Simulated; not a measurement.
Gas-phase electronic energies from the program, PBE0-D4/def2-TZVP geometries. CBS: MP2 limit from def2 TZ/QZ plus the TZ coupled-cluster correction, frozen cores. This one scheme is used for every species. Functionals use def2-TZVPP. Each species was taken in one conformer, which may not be the lowest.

`N[Si](F)(F)Cl` + `O=C=C[SiH3]` → `N[Si](F)([SiH3])Cl` + `O=C=CF`  (formal exchange of groups at the Si–F bond)

```tsv
species	B2PLYP energy (Eh)
`N[Si](F)(F)Cl`	-1005.32167
`O=C=C[SiH3]`	-443.14245
`N[Si](F)([SiH3])Cl`	-1196.57964
`O=C=CF`	-251.75237
```

(1) Work out ΔE.

Largest T1 diagnostic among the species: 0.016.

Results:

(1) ΔE = (-1196.57964) + (-251.75237) − (-1005.32167) − (-443.14245) = 0.13211 Eh = +346.9 kJ/mol. CCSD(T)/CBS gives +347.9 kJ/mol.

At CCSD(T), def2-SVP lies −30.3 kJ/mol from the extrapolated value and def2-TZVPP −2.6 kJ/mol. Leaving LDA and LC-ωPBE aside and taking each functional with its dispersion term where it has one, the values, not all of them listed here, spread over 42.6 kJ/mol, from PBE-D4 to r2SCAN0-D4. LDA lies +7.0 kJ/mol from PBE without D4.

Wall times of runs on species here (5 to 10 atoms): PBE-D4/def2-TZVPP single point (4 runs), 0.95 to 3.3 s each; PBE0-D4/def2-TZVP vibrational analysis (3 runs), 25 s to 2.4 min each. They ran on 2 to 4 threads of Arm Neoverse V1 or Arm Neoverse V2 (where recorded). Some hosts were shared, and the program was a development build.
